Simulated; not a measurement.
A geometry optimisation was started from the structure below. GaO4, start arrangement: zigzag chain, atoms in the order Ga-O-O-O-O.

```xyz
5

Ga    -0.2927     0.0000    -2.5466
O      0.4391     0.0000    -1.2733
O     -0.2927     0.0000     0.0000
O      0.4391     0.0000     1.2733
O     -0.2927     0.0000     2.5466
```
Charge 0, spin multiplicity 2.

The numbers are results of PBE-D3(BJ)/def2-TZVP, unrestricted, not measurements.

After 11 energy evaluations the energy has fallen by 100.5 kcal/mol and it ends as a complex of GaO2 + O2 (closest contact O3···O4 1.8 Å). Against the start: No longer counted as bonds: O3–O4 (1.47 → 1.81 Å). The end point (Cs): very flat minimum (lowest mode 6i cm⁻¹; its symmetry is not resolved).

Final geometry:
```xyz
5

Ga    -0.0314     0.0000    -2.9463
O      0.1551     0.0000    -1.0643
O     -0.6057     0.0000     0.0450
O      0.5373     0.0000     1.4460
O     -0.0552     0.0000     2.5196
```

Another start of this set ends 27.6 kcal/mol lower at this level ([O][Ga]1[O]O[O]1; C2v). At the end point <S²> = 0.79. The multiplicity was held at 2; other spin states were not compared, and one may lie lower. Which piece holds the spin is not read from the run. Bonds are judged by distance (1.2 times the sum of covalent radii, 1.32 for bridging hydrogen, 1.5 where pieces are held stiffly; atoms across a flat four-ring of two O, N, S or halogen bridges, and doubly bridged s-block atoms, are not joined).
